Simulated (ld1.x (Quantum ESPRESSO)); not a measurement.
**Pseudopotential generation for mercury (Hg): RRKJ, PBE, scalar-relativistic.**

```
Element                 : Hg (Z = 80)
Generator               : ld1.x (Quantum ESPRESSO) 7.5
Type                    : norm-conserving RRKJ (Kleinman–Bylander form)
Functional              : PBE
Relativity              : scalar-relativistic
Frozen core             : [Kr] 4d10 4f14
Valence charge          : 20
Reference configuration : 5s2 5p6 5d10 6s2 6p0
Partial waves           : 5s (bound): rc 1.35 bohr; 5d (bound): rc 1.35 bohr; 5f channel at 0.05 Ry: rc 1.50 bohr; 5p (bound): rc 1.35 bohr
Local potential         : the p channel
Core correction         : a·sin(br)/r model core inside 0.90 bohr
rho0                    : 0.005
```

Occupied shells without a wave of their own: 6s. They enter only through the test configuration that unscreens the potential, and ld1.x also counts them in the model core charge.

Does this generation succeed?

No. ld1.x (Quantum ESPRESSO) 7.5 stopped with "run_pseudo: Errors in PS-KS equation": the pseudo-atom solver did not find the valence states with the expected number of nodes, which is the usual sign of a ghost state. Before that it printed "Warning: n=2, l=0 expected 1 nodes, found 2".

Timing: the run behind this lasted 0.65 s of wall time on one thread (processor not recorded).
